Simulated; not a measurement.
Species: U IV. Configuration: [Xe] 4f14 5d10 5f3 6p6 6d2 (not the ground configuration).

Calculated with a radial shooting solver on a logarithmic mesh with Libxc functionals: non-relativistic Kohn-Sham, revPBE, spin-unpolarised, spherical densities, point nucleus; relativity is left out, which matters for an element this heavy.

Energy parts (hartree):
| part | energy |
|---|---|
| total | -25664.8834 |
| kinetic | 25659.7667 |
| electron-nucleus | -60789.9343 |
| Hartree | 9899.7905 |
| exchange-correlation | -434.5063 |

Orbitals (lengths in bohr, moments of r in powers of bohr; <r^-3> diverges for s and p1/2; r(90%) holds 90 % of the orbital's charge):
orbital,occ.,eigenvalue (hartree),<r^-3>,<r^2>,r(90%)
1s,2,-3692.681,-,0.0003609,0.0292
2s,2,-641.1231,-,0.005542,0.105
2p,6,-620.2709,28130,0.004069,0.0935
3s,2,-162.2222,-,0.03341,0.249
3p,6,-152.0340,6365,0.03048,0.241
3d,10,-133.0140,1158,0.02306,0.217
4s,2,-41.61594,-,0.1503,0.520
4p,6,-36.91839,1640,0.1509,0.525
4d,10,-28.16666,273.5,0.1500,0.533
4f,14,-16.05148,70.12,0.1418,0.538
5s,2,-9.86259,-,0.6377,1.06
5p,6,-8.05018,388.3,0.6964,1.12
5d,10,-4.88772,53.84,0.8711,1.27
5f,3,-1.34388,7.215,1.827,1.94
6s,0,-2.25629,-,3.018,2.32
6p,6,-1.72853,68.59,3.691,2.58
6d,2,-0.94554,6.656,6.310,3.44
6f,0,-0.37517,0.4659,23.20,6.61
7p,0,-0.60673,13.75,18.13,5.66

The highest occupied level is 6d at -25.729 eV. The configuration is held as typed, so some empty levels lie below it. The electron density at the nucleus is 5.619e+05 e/bohr^3. The density falls to 0.001 e/bohr^3 at r = 3.96 bohr.

Run on one thread of a shared host, so times are rough (Arm Neoverse N1): 0.19 s of CPU time, 0.19 s wall, 13 iterations on 2585 mesh points.
